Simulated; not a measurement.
Reaction (isomerisation): `O[SiH](O)CF` → `OC[SiH](O)F`

Program: an electronic-structure code. Geometries: PBE0-D4/def2-TZVP. ΔE: electronic, gas phase. CCSD(T)/CBS is the MP2 limit (def2-TZVPP, def2-QZVPP) plus CCSD(T) − MP2 in def2-TZVPP, frozen cores. Functionals use def2-TZVPP. B3LYP here is the variant with VWN-RPA as its local correlation; programs differ in this. One conformer a species, not always the lowest.

`O[SiH](O)CF`:

```xyz
10

O     0.019    1.192    1.320
Si   -0.573    0.456   -0.020
O    -1.902   -0.411    0.373
C     0.807   -0.652   -0.689
F     2.008    0.071   -0.645
H     0.964    1.360    1.326
H    -1.020    1.420   -1.049
H    -1.882   -0.915    1.188
H     0.642   -0.969   -1.724
H     0.938   -1.553   -0.079
```

`OC[SiH](O)F`:

Cartesian coordinates in Å:
```
O -1.622 0.478 -0.074
C -0.499 0.404 0.812
Si 0.967 -0.235 -0.166
O 0.568 -1.634 -0.900
F 1.258 0.899 -1.263
H -1.465 1.194 -0.696
H -0.773 -0.305 1.598
H -0.310 1.364 1.308
H 2.219 -0.465 0.583
H -0.342 -1.702 -1.200
```

| level | ΔE (kJ/mol) | difference from CCSD(T)/CBS |
| --- | --- | --- |
| r2SCAN-D4 | -46.8 | 2.2 |
| PBE0-D4 | -47.3 | 1.7 |
| B3LYP-D4 | -45.4 | 3.6 |
| ωB97X-V | -46.1 | 2.9 |
| B2PLYP | -46.7 | 2.3 |
| PBE | -46.6 | 2.4 |
| r2SCAN | -46.8 | 2.2 |
| B3LYP | -44.7 | 4.3 |
| HF/def2-TZVPP | -42.6 | 6.4 |
| MP2/def2-TZVPP | -50.9 | -1.9 |
| SCS-MP2/def2-TZVPP | -49.1 | -0.1 |
| CCSD/def2-TZVPP | -48.1 | 0.9 |
| HF/def2-QZVPP | -43.4 | 5.6 |
| MP2/def2-QZVPP | -51.4 | -2.4 |
| MP2/CBS(def2) | -51.3 | -2.3 |
| CCSD/CBS(def2) | -48.5 | 0.5 |
| CCSD(T)/CBS | -49.0 | 0 |

Largest T1 diagnostic among the species: 0.011.

In def2-TZVPP, CCSD(T) changes the Hartree–Fock value by −6.0 kJ/mol (the triples alone add −0.5 kJ/mol) and MP2 changes it by −8.4 kJ/mol.

CCSD(T)/CBS has its own doubt, a few kJ/mol and more with outer-core shells, so smaller differences from it don't rank the levels.

Wall-clock times of runs on species here (10 atoms): PBE0-D4/def2-TZVPP single point (2 runs), 2.4 to 2.7 s each; B3LYP-D4/def2-TZVPP single point (2 runs), 3.8 to 4 s each; wB97X-V/def2-TZVPP single point (2 runs), 6.5 to 7 s each; MP2/def2-QZVPP single point (2 runs), 18 to 20 s each; PBE0-D4/def2-TZVP vibrational analysis, 91 s; CCSD(T)/def2-TZVPP single point (2 runs), 2.2 to 2.6 min each. They ran on 4 threads of Arm Neoverse V1 (where recorded). Some hosts were shared, and the program was a development build.
